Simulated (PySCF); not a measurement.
**The second ionisation energy along group 16**

Calculated with PySCF 2.14 from differences of total energies of unrestricted determinants, without spin-orbit coupling. Values in eV. The last column holds reference values (NIST; (s) semi-empirical, (t) theoretical, else measured). Unmarked ones compare directly (S terms, centres of terms, or small fine structure); those marked * lie between the lowest fine-structure levels and include a spin-orbit shift.

```tsv
element	configurations	LDA	PBE	PBE0	r2SCAN	MP2 (valence)	CCSD (valence)	reference
O (aug-cc-pVTZ, non-relativistic)	[He] 2s2 2p3 → [He] 2s2 2p2	35.571	35.272	35.305	35.473	35.197	35.017	35.121 *
S (aug-cc-pV(T+d)Z, non-relativistic)	[Ne] 3s2 3p3 → [Ne] 3s2 3p2	23.399	23.320	23.387	23.522	23.342	23.273	23.338 *
Se (aug-cc-pVTZ-PP with ECP10MDF, ECP)	[Ar] 3d10 4s2 4p3 → [Ar] 3d10 4s2 4p2	21.392	21.239	21.349	21.547	21.352	21.316	21.196 ± 0.01 *
Te (aug-cc-pVTZ-PP with ECP28MDF, ECP)	[Kr] 4d10 5s2 5p3 → [Kr] 4d10 5s2 5p2	18.935	18.758	18.862	19.012	18.789	18.771	18.6 ± 0.4 *
Po (aug-cc-pVTZ-PP with ECP60MDF, ECP)	[Xe] 4f14 5d10 6s2 6p3 → [Xe] 4f14 5d10 6s2 6p2	18.046	17.839	17.941	18.071	17.828	17.836	19.3 ± 1.7 (s) *
```

For Po a determinant mixes LS terms or the coupling is close to jj, so these rows are model values.

"Valence" correlates the outer s and p shells and, in groups 3 to 12 and the f block, the outer d or f shell, open or full, or the next shell where the ion has no valence electron left; the wider scheme adds the next inner shell.
